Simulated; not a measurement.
Results of a calculation; reference values are marked as such.
All-electron atom: Sg2+ in [Hg] 5f14 6p5.75 6d3 7s1 6f0.25 (fractional occupations, a model configuration). Code: a radial shooting solver on a logarithmic mesh with Libxc functionals. Model: scalar-relativistic Kohn-Sham, BLYP, spin-polarised, spherical densities, finite nucleus; open shells are filled with parallel spins first (spin-orbit coupling, left out, can overturn this in heavy ions); Fermi nuclear charge, rms radius 5.97 fm (estimated from 0.836 A^(1/3) + 0.57 fm).

Local quantities along the radius. ELF = 1/(1 + alpha^2) is the electron localisation function; alpha = (tau - tau_W)/tau_unif compares the Pauli kinetic energy density with that of the uniform gas (summed over spins); -r V(r) is the screened charge that the Kohn-Sham potential of spin up presents (atomic units); r v_xc is r times the local exchange-correlation potential of spin up (hartree bohr). tau is taken from the large components.

r (bohr),ELF,alpha,-r V(r),r v_xc
0.0004742,1.000,0.01208,105.7,-0.1471
0.0006636,1.000,0.01440,105.5,-0.1675
0.0009286,1.000,0.01780,105.3,-0.1939
0.001299,0.999,0.02302,105.0,-0.2276
0.001818,0.999,0.03161,104.5,-0.2692
0.002545,0.998,0.04695,103.9,-0.3179
0.003561,0.994,0.07731,103.1,-0.3714
0.004983,0.979,0.1450,102.0,-0.4245
0.006973,0.910,0.3142,100.5,-0.4697
0.009757,0.649,0.7349,98.58,-0.5017
0.01365,0.356,1.344,96.04,-0.5300
0.01911,0.421,1.174,92.79,-0.6133
0.02673,0.693,0.6657,88.70,-0.7736
0.03741,0.723,0.6182,83.58,-0.8793
0.05235,0.420,1.175,77.33,-0.8939
0.07326,0.448,1.109,69.97,-1.014
0.1025,0.698,0.6581,61.59,-1.231
0.1434,0.406,1.209,52.33,-1.192
0.2007,0.516,0.9687,42.72,-1.360
0.2809,0.685,0.6785,33.34,-1.499
0.3931,0.294,1.551,24.84,-1.254
0.55,0.615,0.7905,17.47,-1.456
0.7697,0.541,0.9203,11.36,-1.424
1.077,0.471,1.060,7.251,-1.299
1.507,0.489,1.022,4.871,-1.177
2.109,0.402,1.221,3.635,-1.008
2.951,0.359,1.335,2.998,-0.7975
4.13,0.039,4.989,2.586,-0.5187
5.779,0.003,18.76,2.405,-0.3829
8.087,0.002,25.04,2.321,-0.3162
11.32,0.000,74.32,2.236,-0.2358

On this mesh the ELF has minima near r = 0.016, 0.062, 0.17, 0.39 bohr, which separate the shells, and maxima near 0.032 (0.75), 0.10 (0.70), 0.24 (0.69), 0.65 (0.63), 1.3 (0.50), 2.5 (0.40).

Time and hardware: the run behind this took 0.4 s (wall time) on one thread of Arm Neoverse V2. The host was shared with other jobs, which can slow a run.
